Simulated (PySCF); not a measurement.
Point-charge models of `CC(=O)C(=O)[SiH2][SiH2]P` against its computed dipole.

Coordinates (GFN2-xTB, Å) and charges (e) from the PBE0/pcSseg-1 density (PySCF):

```json
{"atom": "C1", "x": "-2.645", "y": "0.702", "z": "0.753", "Mulliken": "-0.2438", "IAO": "-0.4756", "Hirshfeld": "-0.1174", "ESP-fitted": "-0.5062"}
{"atom": "C2", "x": "-1.275", "y": "0.187", "z": "0.455", "Mulliken": "+0.1946", "IAO": "+0.3534", "Hirshfeld": "+0.1695", "ESP-fitted": "+0.4290"}
{"atom": "O3", "x": "-0.792", "y": "-0.825", "z": "0.920", "Mulliken": "-0.3614", "IAO": "-0.3895", "Hirshfeld": "-0.1708", "ESP-fitted": "-0.3797"}
{"atom": "C4", "x": "-0.482", "y": "0.957", "z": "-0.569", "Mulliken": "-0.0158", "IAO": "+0.1026", "Hirshfeld": "+0.0683", "ESP-fitted": "+0.3798"}
{"atom": "O5", "x": "-0.381", "y": "2.162", "z": "-0.570", "Mulliken": "-0.3182", "IAO": "-0.3549", "Hirshfeld": "-0.1975", "ESP-fitted": "-0.4311"}
{"atom": "Si6", "x": "0.504", "y": "-0.264", "z": "-1.681", "Mulliken": "+0.3299", "IAO": "+0.3737", "Hirshfeld": "+0.2182", "ESP-fitted": "-0.0186"}
{"atom": "Si7", "x": "1.846", "y": "-1.423", "z": "-0.156", "Mulliken": "+0.1376", "IAO": "+0.2999", "Hirshfeld": "+0.1795", "ESP-fitted": "+0.3456"}
{"atom": "P8", "x": "2.556", "y": "-0.258", "z": "1.624", "Mulliken": "-0.1821", "IAO": "-0.0600", "Hirshfeld": "-0.0113", "ESP-fitted": "-0.3535"}
{"atom": "H9", "x": "-2.571", "y": "1.759", "z": "1.004", "Mulliken": "+0.1592", "IAO": "+0.1814", "Hirshfeld": "+0.0613", "ESP-fitted": "+0.1673"}
{"atom": "H10", "x": "-3.254", "y": "0.621", "z": "-0.146", "Mulliken": "+0.1504", "IAO": "+0.1769", "Hirshfeld": "+0.0654", "ESP-fitted": "+0.1648"}
{"atom": "H11", "x": "-3.108", "y": "0.141", "z": "1.561", "Mulliken": "+0.1494", "IAO": "+0.1720", "Hirshfeld": "+0.0591", "ESP-fitted": "+0.1584"}
{"atom": "H12", "x": "-0.530", "y": "-1.094", "z": "-2.310", "Mulliken": "-0.0334", "IAO": "-0.0934", "Hirshfeld": "-0.0725", "ESP-fitted": "-0.0288"}
{"atom": "H13", "x": "1.111", "y": "0.573", "z": "-2.718", "Mulliken": "-0.0398", "IAO": "-0.0859", "Hirshfeld": "-0.0665", "ESP-fitted": "-0.0145"}
{"atom": "H14", "x": "1.228", "y": "-2.650", "z": "0.345", "Mulliken": "-0.0031", "IAO": "-0.0785", "Hirshfeld": "-0.0714", "ESP-fitted": "-0.0715"}
{"atom": "H15", "x": "3.084", "y": "-1.828", "z": "-0.852", "Mulliken": "-0.0357", "IAO": "-0.1083", "Hirshfeld": "-0.0858", "ESP-fitted": "-0.0915"}
{"atom": "H16", "x": "3.250", "y": "0.688", "z": "0.887", "Mulliken": "+0.0580", "IAO": "-0.0056", "Hirshfeld": "-0.0104", "ESP-fitted": "+0.1101"}
{"atom": "H17", "x": "1.451", "y": "0.564", "z": "1.741", "Mulliken": "+0.0542", "IAO": "-0.0082", "Hirshfeld": "-0.0183", "ESP-fitted": "+0.1405"}
```

Form Σ q r in debye for every column and set it beside the full dipole.

The full density gives (-2.31, 0.21, -1.08) D, 2.56 D in size; dipole vectors point from the negative to the positive end.

| scheme | μx | μy | μz | size (D) | share of the full size (%) | angle to the full dipole (°) |
| --- | --- | --- | --- | --- | --- | --- |
| Mulliken | -2.26 | -1.07 | -1.81 | 3.09 | 121 | 28 |
| IAO | -1.41 | -1.06 | -1.27 | 2.18 | 85 | 38 |
| Hirshfeld | -1.53 | -0.26 | -0.04 | 1.55 | 61 | 28 |
| ESP-fitted | -2.25 | 0.13 | -1.01 | 2.47 | 97 | 2 |

Which set comes closest?

Length of the difference vector: ESP-fitted 0.12 D, Hirshfeld 1.39 D, Mulliken 1.48 D, IAO 1.57 D. Closest: ESP-fitted. The schemes that divide the density aren't constrained to reproduce the dipole.

What is left for the Hirshfeld atoms' own dipoles?

The Hirshfeld atoms' densities add up to the full density, so μ = Σ q r + Σ (atomic dipoles). The atomic dipoles sum to (-2.31, 0.21, -1.08) − (-1.53, -0.26, -0.04) = (-0.78, 0.47, -1.04) D, 1.39 D in size.

With the origin at the mean of the coordinates, (0.000, 0.001, 0.017) Å, which are the largest single terms, by size, of the IAO dipole along the direction of the full one?

C1 -4.87, H10 +2.60, Si7 -2.46, H11 +1.79, H9 +1.78 D; all 17 atoms together +1.72 D. The single terms depend on the origin, their sum doesn't.

Give the size of the full dipole in other units.

2.56 D = 1.005 au = 0.532 e·Å = 8.52 × 10⁻³⁰ C·m.

One conformer (not necessarily the lowest) at the GFN2-xTB geometry, without solvent, vibrations or thermal averaging. GFN2-xTB frequencies show an imaginary mode (45i cm⁻¹), so this geometry is no minimum at that level.

The values belong to the conformer `[CH3:1][C:2](=[O:3])[C:4](=[O:5])[SiH2:6][SiH2:7][PH2:8]`: C1–C2–C4–O5 47°, C2–C4–Si6–Si7 -59°, C4–Si6–Si7–P8 -33°, H–P8–Si7–Si6 -61°, H–P8–Si7–Si6 32°.

The PBE0/pcSseg-1 NMR shielding run behind this (17 atoms in its input) took 48 s on one thread of Arm Neoverse V1, with a peak memory of 0.92 GiB. The host was shared with other jobs, which can slow a run.
